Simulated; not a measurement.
Reactions of C₃H₅F₃O, SMILES `COCC(F)(F)F`.

Program: an electronic-structure code. Geometries: PBE0-D4/def2-TZVP. ΔE: electronic, gas phase. CBS: MP2 limit from def2 TZ/QZ plus the TZ coupled-cluster correction, frozen cores. This one scheme is used for every species. Functionals use def2-TZVPP. Open shells (•) are unrestricted, without spin–orbit coupling. def2 core potentials past Kr. For Br, Hf outer-core shells are correlated without core-valence functions, which leaves a few kJ/mol of doubt a bond. Scalar relativity is left out up to krypton. Each species was taken in one conformer, which may not be the lowest.

```csv
reaction,CCSD/CBS(def2) (kJ/mol),ωB97M-V (kJ/mol),MP2/CBS(def2) (kJ/mol)
`COCC(F)(F)F` + HBr → `FC(F)(F)Br` + dimethyl ether,64,59,57
`COCC(F)(F)F` → `CC(F)(F)OCF`,-46,-46,-48
`COCC(F)(F)F` → `F[C](F)F`• + `[CH2]OC`•,408,414,429
`COCC(F)(F)F` + `CC(O)Cl` → `COC(C)Cl` + `OCC(F)(F)F`,-11,-10,-13
`COCC(F)(F)F` + `N=C=N` → `COCN=C=N` + trifluoromethane,27,30,21
`COCC(F)(F)F` → `FCOC(F)CF`,20,25,22
`COCC(F)(F)F` → `[CH2]C(F)(F)F`• + `C[O]`•,373,376,422
`COCC(F)(F)F` → `[CH2]` (triplet) + `OCC(F)(F)F`,377,393,396
`COCC(F)(F)F` + `[OH][Hf]([Cl])([Cl])[Cl]` → `FC(F)(F)C[O][Hf]([Cl])([Cl])[Cl]` + CH₃OH,5,7,5
`COCC(F)(F)F` + `COB(O)Cl` → `COB(Cl)OC` + `OCC(F)(F)F`,5,6,5
```

Problem. Give the CCSD(T)/CBS values in the same order. (An estimate is asked.)

Solution. Computed: 61, -46, 416, -11, 26, 21, 386, 388, 4, 5 kJ/mol.

Largest T1 diagnostic: 0.019, for `C[O]`•.

Wall-clock times of runs on species here (2 to 12 atoms): PBE0-D4/def2-TZVPP single point (22 runs), 0.5 to 6.5 s each on 2 to 4 threads, plus one NVIDIA H100 GPU for one of the runs; PBE0-D4/def2-TZVP vibrational analysis (20 runs), 1.9 s to 4.7 min each on 2 to 4 threads, plus one NVIDIA H100 GPU for one of the runs. They ran on various AMD EPYC and Arm Neoverse processors (where recorded). Some hosts and some GPUs were shared, so the times are rough. The program was a development build.
